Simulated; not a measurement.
Exchange energies: the exact (Fock) value of the Kohn-Sham orbitals and density-functional approximations, as 100 (|E| - |E exact|)/|E exact|, negative where the magnitude is too small. Species: Se+ [Ar] 3d10 4s2 4p3; Mn [Ar] 3d5 4s2; Sb4+ [Kr] 4d10 5s1; Mc [Rn] 5f14 6d10 7s2 7p3. Calculated with a radial shooting solver on a logarithmic mesh with Libxc functionals: non-relativistic Kohn-Sham, LDA (Slater exchange, Perdew-Wang correlation), spin-polarised, spherical densities, point nucleus. Every spin shell is full or empty, so the densities are truly spherical. Functionals are evaluated on that one density, not self-consistently.

| functional | Se+ | Mn | Sb4+ | Mc |
|---|---|---|---|---|
| exact (hartree) | -85.1421 | -50.8170 | -162.594 | -620.346 |
| LDA | -5.57 | -6.39 | -4.85 | -3.25 |
| revPBE | -0.13 | +0.04 | -0.30 | -0.30 |
| RPBE | -0.05 | +0.14 | -0.25 | -0.27 |
| PW91 | +0.11 | +0.21 | -0.03 | 0.00 |
| PW86 | +0.16 | +0.52 | -0.22 | -0.53 |
| SOGGA | -2.50 | -2.76 | -2.28 | -1.59 |
| EV93 | +0.14 | +0.70 | -0.30 | -0.63 |
| TPSS | 0.00 | +0.28 | -0.31 | -0.53 |
| SCAN | +0.31 | +0.41 | +0.16 | -0.08 |
| MS2 | -0.34 | -0.01 | -0.61 | -0.71 |
| Tao-Mo | -0.57 | -0.23 | -0.83 | -0.85 |
| TASK | -2.42 | -2.72 | -2.20 | -1.61 |
| MVS | +0.09 | +0.03 | +0.07 | -0.01 |

Timing: 4 timed runs behind this needed 0.11 to 0.24 s of wall time each, on one thread (processor not recorded).
